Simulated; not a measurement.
Ge(OAc)2 (C₄H₆GeO₄). The state is a singlet with charge 0. Geometry PBE-D4/def2-SVP.

```csv
atom,x (Å),y (Å),z (Å)
Ge1,1.3286,-1.3304,0.5685
O2,1.9832,-0.0464,-1.1578
C3,0.9042,-0.4111,-1.7017
C4,0.5126,0.0159,-3.0878
O5,0.0982,-1.1801,-1.0313
H6,1.3432,0.5561,-3.5751
H7,-0.3751,0.6782,-3.0237
H8,0.2146,-0.8683,-3.6850
O9,-0.5806,-1.3593,1.7595
C10,-0.3666,-0.1277,1.9328
C11,-1.2674,0.7407,2.7645
O12,0.6698,0.4107,1.3610
H13,-2.0186,0.1261,3.2908
H14,-1.7806,1.4667,2.1007
H15,-0.6654,1.3291,3.4846
```

(1) Estimate the orbital energies around the gap (eV) with PBE-D4/def2-SVP, PBE-D4/def2-TZVP, PBE-D4/def2-TZVPD, r2SCANh-D4/def2-TZVP, BHLYP-D4/def2-TZVPD.

Results:

(1) 
| orbital | PBE-D4/def2-SVP | PBE-D4/def2-TZVP | PBE-D4/def2-TZVPD | r2SCANh-D4/def2-TZVP | BHLYP-D4/def2-TZVPD |
| --- | --- | --- | --- | --- | --- |
| HOMO−9 | -9.95 | -10.05 | -10.07 | -11.03 | -13.19 |
| HOMO−8 | -9.83 | -9.94 | -9.97 | -10.93 | -13.12 |
| HOMO−7 | -9.58 | -9.69 | -9.73 | -10.68 | -12.80 |
| HOMO−6 | -9.44 | -9.54 | -9.58 | -10.51 | -12.61 |
| HOMO−5 | -7.96 | -8.05 | -8.10 | -8.97 | -11.08 |
| HOMO−4 | -7.34 | -7.53 | -7.59 | -8.45 | -10.57 |
| HOMO−3 | -7.27 | -7.46 | -7.52 | -8.37 | -10.52 |
| HOMO−2 | -7.07 | -7.25 | -7.31 | -8.25 | -10.42 |
| HOMO−1 | -6.90 | -7.06 | -7.12 | -8.04 | -10.32 |
| HOMO | -6.07 | -6.18 | -6.23 | -6.89 | -8.52 |
| LUMO | -1.50 | -1.62 | -1.72 | -1.07 | 0.03 |
| LUMO+1 | -1.12 | -1.28 | -1.37 | -0.62 | 0.52 |
| LUMO+2 | -0.88 | -1.06 | -1.17 | -0.50 | 0.58 |
| LUMO+3 | -0.16 | -0.36 | -0.58 | 0.25 | 0.96 |
| LUMO+4 | 0.60 | 0.29 | -0.35 | 1.10 | 1.07 |
| LUMO+5 | 1.30 | 0.64 | -0.01 | 1.62 | 1.21 |

Wall times with 15 atoms in the input: PBE-D4/def2-SVP single point, 3.1 s; PBE-D4/def2-TZVP single point, 9.5 s; PBE-D4/def2-TZVPD single point, 14 s; r2SCANh-D4/def2-TZVP single point, 19 s; BHLYP-D4/def2-TZVPD single point, 34 s. They ran on 4 threads of Arm Neoverse V1. Launch command: `dft run in.yaml --threads 4 --pin off --events-out ev --progress --plain --max-ram 4787MiB`. The times give a sense of scale, and aren't a controlled comparison. The hosts were shared with other jobs. The program was a development build.
